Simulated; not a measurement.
The structure below was handed to an optimiser as a first guess. Al2H4O5 (intended: SMILES [OH][Al]([OH])[O][Al]([OH])[OH]), H9 moved onto O6.

```xyz
11

O     -3.4863     0.0296    -0.4173
Al    -1.8317    -0.7854    -0.4747
O     -1.8444    -2.6010    -0.8163
O     -0.5993    -0.2001     0.7682
Al     0.9999     0.2087    -0.0602
O      2.4884    -0.6735     0.5211
O      1.2125     1.9924    -0.4959
H     -3.3781     0.9864    -0.6525
H      2.3806    -0.2346     1.4355
H      2.9366    -1.2043    -0.1788
H      1.1218     2.4817     0.3709
```
Charge 0, spin multiplicity 1.

Calculation: PBE/def2-TZVP, restricted.

After 35 energy evaluations the energy has fallen by 157.5 kcal/mol and it rearranges. Against the start: Newly counted as bonds: O3–Al5 (4.07 → 1.79 Å). The end point (C1): minimum.

Final geometry:
```xyz
11

O     -3.3146    -0.7842    -0.5279
Al    -1.7142    -0.2470    -0.2955
O     -0.2372    -0.6898    -1.1027
O     -0.9602     0.8745     0.8068
Al     0.5621     0.4777    -0.0048
O      1.7217    -0.8956     0.8226
O      1.9248     1.5059    -0.2612
H     -4.0324    -0.4356     0.0185
H      2.6437    -0.5949     0.6950
H      1.5691    -1.6695     0.2410
H      1.8372     2.4584    -0.3919
```

Another start of this set ends 14.2 kcal/mol lower at this level (the intended structure, SMILES [OH][Al]([OH])[O][Al]([OH])[OH]; Cs). Bonds are judged by distance (1.2 times the sum of covalent radii, 1.32 for bridging hydrogen, 1.5 where pieces are held stiffly; atoms across a flat four-ring of two O, N, S or halogen bridges, and doubly bridged s-block atoms, are not joined).
